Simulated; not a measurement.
Results of a calculation; reference values are marked as such.
Species: Cm IV. Configuration: [Rn] 5f7.

Code: a radial shooting solver on a logarithmic mesh with Libxc functionals. Model: scalar-relativistic Kohn-Sham, PBE, spin-polarised, spherical densities, finite nucleus; open shells are filled with parallel spins first (spin-orbit coupling, left out, can overturn this in heavy ions); Fermi nuclear charge, rms radius 5.8153 fm.

Energy parts (eV):
part                       energy
total                  -848943.07
kinetic                1015840.60
electron-nucleus      -2162473.28
Hartree                 311549.59
exchange-correlation    -13859.98

Orbitals (lengths in bohr, moments of r in powers of bohr):
orbital,occ.,eigenvalue (eV),<r^2>,<r^4>
1s up,1,-128726.0,0.0002317,1.558e-07
1s down,1,-128726.0,0.0002317,1.558e-07
2s up,1,-24493.29,0.003441,0.00002087
2s down,1,-24493.27,0.003441,0.00002087
2p up,3,-20049.50,0.003149,0.00001985
2p down,3,-20049.48,0.003149,0.00001985
3s up,1,-6289.976,0.02205,0.0007340
3s down,1,-6289.138,0.02205,0.0007339
3p up,3,-5068.360,0.02404,0.0009044
3p down,3,-5067.478,0.02404,0.0009043
3d up,5,-4074.038,0.02010,0.0007025
3d down,5,-4073.348,0.02009,0.0007023
4s up,1,-1662.695,0.1008,0.01450
4s down,1,-1662.162,0.1008,0.01450
4p up,3,-1264.093,0.1189,0.02056
4p down,3,-1263.655,0.1189,0.02055
4d up,5,-885.9763,0.1291,0.02551
4d down,5,-885.4880,0.1290,0.02546
4f up,7,-494.1671,0.1250,0.02743
4f down,7,-493.3727,0.1249,0.02732
5s up,1,-398.1333,0.4216,0.2483
5s down,1,-395.4895,0.4193,0.2455
5p up,3,-272.6168,0.5395,0.4140
5p down,3,-269.1605,0.5359,0.4088
5d up,5,-146.5282,0.7370,0.8156
5d down,5,-142.3560,0.7326,0.8093
5f up,7,-32.2704,1.697,5.677
5f down,0,-28.1097,1.831,6.992
6s up,1,-81.4144,1.990,5.639
6s down,1,-77.4705,2.036,5.940
6p up,3,-50.7754,3.009,13.26
6p down,3,-47.8703,3.134,14.49

The highest occupied level is 5f up at -32.270 eV. For comparison, the ionisation energy in NIST's Atomic Spectra Database is 37.7 eV (semi-empirical). In exact Kohn-Sham theory the highest level is minus the ionisation energy, but local and semilocal functionals leave it too shallow, through self-interaction and a potential that decays too fast; potentials with the right tail come closer. Spin moment in Bohr magnetons: 7. The electron density at the nucleus is 9.65e+06 e/bohr^3 (large components only). The spin density at the nucleus is -21.64 e/bohr^3 (1s 0.06, 2s -3.12, 3s -24.23, 4s 23.28, 5s -92.21, 6s 74.58). Summed over all electrons, <r^2> = 50.12 bohr^2, which gives a Langevin (diamagnetic) susceptibility term of -39.7 x 10^-6 cm^3/mol.

Cost: the calculation behind this took 0.36 s (wall time) on one thread (processor not recorded).
